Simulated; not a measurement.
PBE against PBE0 for WF5 (SMILES [F][W]([F])([F])([F])[F]), multiplicity 2. Each level is taken at its own relaxed geometries (where no basis is named, def2-TZVP with def2 ECPs; DFT functionals carry a dispersion term only where D3 is named).

The structure compared is the lowest at PBE0 among those that both levels reach and that pass the checks made (modes over 15 cm⁻¹, clear bonding, no singlet with degenerate open orbitals and, where defined, T1 under 0.022 for singlets or 0.03 for open shells and <S²> within 0.1 of the pure value). Its geometry at PBE0:

```xyz
6

W     -0.0376    -0.0371     0.0155
F      1.2006    -0.7725     1.2315
F     -1.2673     0.7067    -1.2039
F      0.2089     1.6135     0.7686
F      1.1712    -0.2551    -1.3422
F     -1.2758    -1.2557     0.5302
```
Charge 0, spin multiplicity 2.

```tsv
quantity	PBE	PBE0	PBE − PBE0
shortest F–W bond (Å)	1.833	1.812	+0.021
longest F–W bond (Å)	1.907	1.885	+0.022
highest mode (cm⁻¹)	714	756	-42
harmonic zero-point energy (kcal/mol)	6.31	6.66	-0.35
```

The ab initio and DFT runs are unrestricted. Only some starts were tried; other isomers or loose complexes may lie lower. Modes are matched by rank, not by symmetry. 

PBE0 is itself an approximate functional, so these are differences between two approximations. Differences are taken before rounding.
Like structures have the same bonds, angles within 12° and torsions within 30°; open shells and d-metal species must also agree within 0.045 Å and 12 % in the top mode, and such a diatomic may not be both longer by over 0.015 Å and stiffer by over 3 % at one level, to screen out the grossest mismatches of electronic state.
Spin–orbit coupling is left out, which matters for heavy atoms. The multiplicity was held at 2; other spin states were not compared, and one may lie lower.
Bonds are judged by distance (1.2 times the sum of covalent radii, 1.32 for bridging hydrogen, 1.5 where pieces are held stiffly; atoms across a flat four-ring of two O, N, S or halogen bridges, and doubly bridged s-block atoms, are not joined).
